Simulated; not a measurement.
Molecular dynamics of H8OSSi3

Input file:

```yaml
crystal:
  periodic: [false, false, false]
  atoms:
    - { symbol: O, position_ang: [-2.197934, 0.210828, 2.121488] }
    - { symbol: Si, position_ang: [-0.82438, -0.568736, 1.386661] }
    - { symbol: Si, position_ang: [0.214816, 0.614442, -0.276825] }
    - { symbol: Si, position_ang: [1.936784, -0.541578, -1.179115] }
    - { symbol: S, position_ang: [-1.103081, 1.217194, -1.868013] }
    - { symbol: H, position_ang: [-2.888098, 0.214532, 1.348674] }
    - { symbol: H, position_ang: [0.097964, -0.771192, 2.498532] }
    - { symbol: H, position_ang: [-1.195359, -1.892933, 0.87395] }
    - { symbol: H, position_ang: [0.763861, 1.828967, 0.329446] }
    - { symbol: H, position_ang: [2.638782, 0.241622, -2.186017] }
    - { symbol: H, position_ang: [2.89834, -0.906203, -0.148498] }
    - { symbol: H, position_ang: [1.480864, -1.771402, -1.809834] }
    - { symbol: H, position_ang: [-1.80226, 2.089658, -1.075749] }
basis:
  gaussian: { orbitals: STO-3G }
hamiltonian:
  xc: pbe
md:
  timestep: 0.5
  n_steps: 225
  ensemble: nve
  temperature: 300.0
  initial_velocities: maxwell_boltzmann
  seed: 952888
  masses: [{ species: H, mass: 2.014 }]
scf:
  lower_state_search: "off"
```

Command:

```bash
$ dft run input.yaml --threads 1 --pin off --max-ram 2048MiB --backend cpu --events-out ev --progress --plain --runs-dir out
```

It starts from a relaxed structure.

Output, in part (one step line in 4, the closing report, with atoms numbered from 0):

```
md step     0: t =     0.00 fs  T =   300.0 K  F+E_penalty+E_count = -36203.35332366 eV  E_kin = 0.426558 eV  conserved = -36202.92676566 eV  (14 SCF iters)
md step     4: t =     2.00 fs  T =   245.7 K  F+E_penalty+E_count = -36203.27556935 eV  E_kin = 0.349403 eV  conserved = -36202.92616638 eV  (13 SCF iters)
md step     8: t =     4.00 fs  T =   167.8 K  F+E_penalty+E_count = -36203.16414789 eV  E_kin = 0.238610 eV  conserved = -36202.92553797 eV  (12 SCF iters)
md step    12: t =     6.00 fs  T =   162.5 K  F+E_penalty+E_count = -36203.15684908 eV  E_kin = 0.230987 eV  conserved = -36202.92586181 eV  (12 SCF iters)
md step    16: t =     8.00 fs  T =   186.4 K  F+E_penalty+E_count = -36203.19137407 eV  E_kin = 0.265062 eV  conserved = -36202.92631210 eV  (12 SCF iters)
md step    20: t =    10.00 fs  T =   170.4 K  F+E_penalty+E_count = -36203.16849673 eV  E_kin = 0.242272 eV  conserved = -36202.92622472 eV  (12 SCF iters)
md step    24: t =    12.00 fs  T =   124.7 K  F+E_penalty+E_count = -36203.10323986 eV  E_kin = 0.177339 eV  conserved = -36202.92590109 eV  (12 SCF iters)
md step    28: t =    14.00 fs  T =   107.6 K  F+E_penalty+E_count = -36203.07850038 eV  E_kin = 0.152935 eV  conserved = -36202.92556567 eV  (12 SCF iters)
md step    32: t =    16.00 fs  T =   164.4 K  F+E_penalty+E_count = -36203.15972576 eV  E_kin = 0.233734 eV  conserved = -36202.92599207 eV  (12 SCF iters)
md step    36: t =    18.00 fs  T =   229.4 K  F+E_penalty+E_count = -36203.25271223 eV  E_kin = 0.326141 eV  conserved = -36202.92657139 eV  (13 SCF iters)
md step    40: t =    20.00 fs  T =   214.7 K  F+E_penalty+E_count = -36203.23157747 eV  E_kin = 0.305288 eV  conserved = -36202.92628956 eV  (13 SCF iters)
md step    44: t =    22.00 fs  T =   163.3 K  F+E_penalty+E_count = -36203.15775029 eV  E_kin = 0.232147 eV  conserved = -36202.92560308 eV  (12 SCF iters)
md step    48: t =    24.00 fs  T =   173.5 K  F+E_penalty+E_count = -36203.17252562 eV  E_kin = 0.246666 eV  conserved = -36202.92585929 eV  (12 SCF iters)
md step    52: t =    26.00 fs  T =   212.2 K  F+E_penalty+E_count = -36203.22803620 eV  E_kin = 0.301672 eV  conserved = -36202.92636459 eV  (13 SCF iters)
md step    56: t =    28.00 fs  T =   201.7 K  F+E_penalty+E_count = -36203.21306478 eV  E_kin = 0.286810 eV  conserved = -36202.92625429 eV  (13 SCF iters)
md step    60: t =    30.00 fs  T =   154.7 K  F+E_penalty+E_count = -36203.14588585 eV  E_kin = 0.219968 eV  conserved = -36202.92591771 eV  (13 SCF iters)
md step    64: t =    32.00 fs  T =   127.8 K  F+E_penalty+E_count = -36203.10741225 eV  E_kin = 0.181670 eV  conserved = -36202.92574215 eV  (12 SCF iters)
md step    68: t =    34.00 fs  T =   148.9 K  F+E_penalty+E_count = -36203.13768278 eV  E_kin = 0.211714 eV  conserved = -36202.92596899 eV  (12 SCF iters)
md step    72: t =    36.00 fs  T =   181.8 K  F+E_penalty+E_count = -36203.18482269 eV  E_kin = 0.258483 eV  conserved = -36202.92633941 eV  (13 SCF iters)
md step    76: t =    38.00 fs  T =   169.0 K  F+E_penalty+E_count = -36203.16655445 eV  E_kin = 0.240306 eV  conserved = -36202.92624801 eV  (13 SCF iters)
md step    80: t =    40.00 fs  T =   124.6 K  F+E_penalty+E_count = -36203.10292728 eV  E_kin = 0.177167 eV  conserved = -36202.92575986 eV  (13 SCF iters)
md step    84: t =    42.00 fs  T =   118.6 K  F+E_penalty+E_count = -36203.09442801 eV  E_kin = 0.168652 eV  conserved = -36202.92577575 eV  (12 SCF iters)
md step    88: t =    44.00 fs  T =   150.9 K  F+E_penalty+E_count = -36203.14075158 eV  E_kin = 0.214578 eV  conserved = -36202.92617382 eV  (12 SCF iters)
md step    92: t =    46.00 fs  T =   160.8 K  F+E_penalty+E_count = -36203.15499205 eV  E_kin = 0.228704 eV  conserved = -36202.92628820 eV  (12 SCF iters)
md step    96: t =    48.00 fs  T =   132.7 K  F+E_penalty+E_count = -36203.11467275 eV  E_kin = 0.188724 eV  conserved = -36202.92594871 eV  (13 SCF iters)
md step   100: t =    50.00 fs  T =   118.0 K  F+E_penalty+E_count = -36203.09361838 eV  E_kin = 0.167817 eV  conserved = -36202.92580163 eV  (12 SCF iters)
md step   104: t =    52.00 fs  T =   141.9 K  F+E_penalty+E_count = -36203.12781353 eV  E_kin = 0.201798 eV  conserved = -36202.92601521 eV  (12 SCF iters)
md step   108: t =    54.00 fs  T =   170.7 K  F+E_penalty+E_count = -36203.16895728 eV  E_kin = 0.242688 eV  conserved = -36202.92626955 eV  (13 SCF iters)
md step   112: t =    56.00 fs  T =   165.6 K  F+E_penalty+E_count = -36203.16163768 eV  E_kin = 0.235457 eV  conserved = -36202.92618101 eV  (13 SCF iters)
md step   116: t =    58.00 fs  T =   137.5 K  F+E_penalty+E_count = -36203.12145797 eV  E_kin = 0.195491 eV  conserved = -36202.92596715 eV  (13 SCF iters)
md step   120: t =    60.00 fs  T =   121.9 K  F+E_penalty+E_count = -36203.09920532 eV  E_kin = 0.173391 eV  conserved = -36202.92581393 eV  (13 SCF iters)
md step   124: t =    62.00 fs  T =   140.8 K  F+E_penalty+E_count = -36203.12626928 eV  E_kin = 0.200236 eV  conserved = -36202.92603285 eV  (12 SCF iters)
md step   128: t =    64.00 fs  T =   158.6 K  F+E_penalty+E_count = -36203.15179597 eV  E_kin = 0.225459 eV  conserved = -36202.92633670 eV  (13 SCF iters)
md step   132: t =    66.00 fs  T =   131.4 K  F+E_penalty+E_count = -36203.11287107 eV  E_kin = 0.186774 eV  conserved = -36202.92609716 eV  (13 SCF iters)
md step   136: t =    68.00 fs  T =    96.4 K  F+E_penalty+E_count = -36203.06283310 eV  E_kin = 0.137105 eV  conserved = -36202.92572826 eV  (13 SCF iters)
md step   140: t =    70.00 fs  T =   109.0 K  F+E_penalty+E_count = -36203.08096578 eV  E_kin = 0.155023 eV  conserved = -36202.92594240 eV  (13 SCF iters)
md step   144: t =    72.00 fs  T =   138.2 K  F+E_penalty+E_count = -36203.12277399 eV  E_kin = 0.196457 eV  conserved = -36202.92631734 eV  (13 SCF iters)
md step   148: t =    74.00 fs  T =   131.3 K  F+E_penalty+E_count = -36203.11275689 eV  E_kin = 0.186656 eV  conserved = -36202.92610039 eV  (13 SCF iters)
md step   152: t =    76.00 fs  T =   113.3 K  F+E_penalty+E_count = -36203.08705608 eV  E_kin = 0.161116 eV  conserved = -36202.92594009 eV  (13 SCF iters)
md step   156: t =    78.00 fs  T =   111.7 K  F+E_penalty+E_count = -36203.08479518 eV  E_kin = 0.158874 eV  conserved = -36202.92592117 eV  (13 SCF iters)
md step   160: t =    80.00 fs  T =   130.8 K  F+E_penalty+E_count = -36203.11195277 eV  E_kin = 0.186010 eV  conserved = -36202.92594272 eV  (13 SCF iters)
md step   164: t =    82.00 fs  T =   162.4 K  F+E_penalty+E_count = -36203.15701264 eV  E_kin = 0.230850 eV  conserved = -36202.92616232 eV  (13 SCF iters)
md step   168: t =    84.00 fs  T =   171.6 K  F+E_penalty+E_count = -36203.17025776 eV  E_kin = 0.243981 eV  conserved = -36202.92627707 eV  (12 SCF iters)
md step   172: t =    86.00 fs  T =   148.0 K  F+E_penalty+E_count = -36203.13638250 eV  E_kin = 0.210492 eV  conserved = -36202.92589007 eV  (12 SCF iters)
md step   176: t =    88.00 fs  T =   145.7 K  F+E_penalty+E_count = -36203.13314258 eV  E_kin = 0.207230 eV  conserved = -36202.92591298 eV  (12 SCF iters)
md step   180: t =    90.00 fs  T =   161.9 K  F+E_penalty+E_count = -36203.15645609 eV  E_kin = 0.230163 eV  conserved = -36202.92629263 eV  (12 SCF iters)
md step   184: t =    92.00 fs  T =   145.0 K  F+E_penalty+E_count = -36203.13225832 eV  E_kin = 0.206149 eV  conserved = -36202.92610966 eV  (12 SCF iters)
md step   188: t =    94.00 fs  T =   116.2 K  F+E_penalty+E_count = -36203.09112358 eV  E_kin = 0.165218 eV  conserved = -36202.92590597 eV  (13 SCF iters)
md step   192: t =    96.00 fs  T =   104.2 K  F+E_penalty+E_count = -36203.07423839 eV  E_kin = 0.148204 eV  conserved = -36202.92603462 eV  (13 SCF iters)
md step   196: t =    98.00 fs  T =    97.8 K  F+E_penalty+E_count = -36203.06498318 eV  E_kin = 0.139102 eV  conserved = -36202.92588099 eV  (13 SCF iters)
md step   200: t =   100.00 fs  T =   116.2 K  F+E_penalty+E_count = -36203.09110809 eV  E_kin = 0.165214 eV  conserved = -36202.92589422 eV  (13 SCF iters)
md step   204: t =   102.00 fs  T =   152.5 K  F+E_penalty+E_count = -36203.14306652 eV  E_kin = 0.216793 eV  conserved = -36202.92627329 eV  (13 SCF iters)
md step   208: t =   104.00 fs  T =   156.4 K  F+E_penalty+E_count = -36203.14846124 eV  E_kin = 0.222354 eV  conserved = -36202.92610768 eV  (13 SCF iters)
md step   212: t =   106.00 fs  T =   150.1 K  F+E_penalty+E_count = -36203.13919656 eV  E_kin = 0.213359 eV  conserved = -36202.92583732 eV  (13 SCF iters)
md step   216: t =   108.00 fs  T =   171.6 K  F+E_penalty+E_count = -36203.17001272 eV  E_kin = 0.243920 eV  conserved = -36202.92609244 eV  (13 SCF iters)
md step   220: t =   110.00 fs  T =   186.9 K  F+E_penalty+E_count = -36203.19199860 eV  E_kin = 0.265735 eV  conserved = -36202.92626370 eV  (13 SCF iters)
md step   224: t =   112.00 fs  T =   170.3 K  F+E_penalty+E_count = -36203.16817453 eV  E_kin = 0.242104 eV  conserved = -36202.92607079 eV  (13 SCF iters)
md step   225: t =   112.50 fs  T =   164.0 K  F+E_penalty+E_count = -36203.15921867 eV  E_kin = 0.233167 eV  conserved = -36202.92605187 eV  (13 SCF iters)
Total energy: -36203.15924396 eV, -1330.4415628329 hartree
Atom 0 at    -2.302866     0.359561     1.991793 Å, force     1.475676    -0.540467     0.321629 eV/Å
Atom 1 at    -0.870010    -0.539632     1.432961 Å, force    -0.756957    -0.170527     0.144295 eV/Å
Atom 2 at     0.291179     0.547142    -0.215509 Å, force    -0.109509     0.696151    -0.547901 eV/Å
Atom 3 at     1.996358    -0.485991    -1.318013 Å, force    -0.441608    -0.328992     0.758195 eV/Å
Atom 4 at    -1.118680     1.140304    -1.754993 Å, force     0.276392    -0.171031    -0.061881 eV/Å
Atom 5 at    -2.853646     0.310474     1.139655 Å, force    -0.845601     0.080026    -0.818761 eV/Å
Atom 6 at    -0.032240    -0.633838     2.602110 Å, force     0.191469    -0.088267     0.382420 eV/Å
Atom 7 at    -1.266744    -1.935379     1.042988 Å, force     0.254067     0.752068     0.078095 eV/Å
Atom 8 at     0.835596     1.834456     0.316007 Å, force    -0.169149    -0.684637     0.018044 eV/Å
Atom 9 at     2.937274     0.457524    -1.811487 Å, force     0.640796     0.684713    -0.123392 eV/Å
Atom 10 at     2.684936    -1.436646    -0.467504 Å, force     0.141801    -0.006468     0.159078 eV/Å
Atom 11 at     1.596165    -1.227834    -2.472915 Å, force    -0.464672    -0.336032    -0.462055 eV/Å
Atom 12 at    -2.084683     1.464227    -0.850969 Å, force    -0.192705     0.113464     0.152234 eV/Å
Dipole moment:    -0.012836    -0.129868     0.031802 e Å
```

The run went to its last step. The conserved energy stayed within 0.095 meV per atom of its start (net change 0.055 meV per atom), so the integration is sound. Over the second half the temperature averaged 0.46 of the 300 K drawn at the start: a run that starts near a minimum puts about half its kinetic energy into the potential. A run of 0.11 ps of so small a system gives no equilibrium averages. Limits of this set-up: minimal basis.

The same pairs are bonded in the first frame and the last. Pairs count as bonded within 1.25 times the sum of covalent radii (0.12 Å more for H–H).

Last frame:

```xyz
13
Properties=species:S:1:pos:R:3
O -2.303 0.360 1.992
Si -0.870 -0.540 1.433
Si 0.291 0.547 -0.215
Si 1.996 -0.486 -1.318
S -1.119 1.140 -1.755
H -2.854 0.310 1.140
H -0.032 -0.634 2.602
H -1.267 -1.935 1.043
H 0.836 1.835 0.316
H 2.937 0.458 -1.812
H 2.685 -1.437 -0.468
H 1.596 -1.228 -2.473
H -2.085 1.464 -0.851
```

Run time: 8.5 min on 1 thread of Arm Neoverse V1 (shared host), peak memory 0.088 GiB.
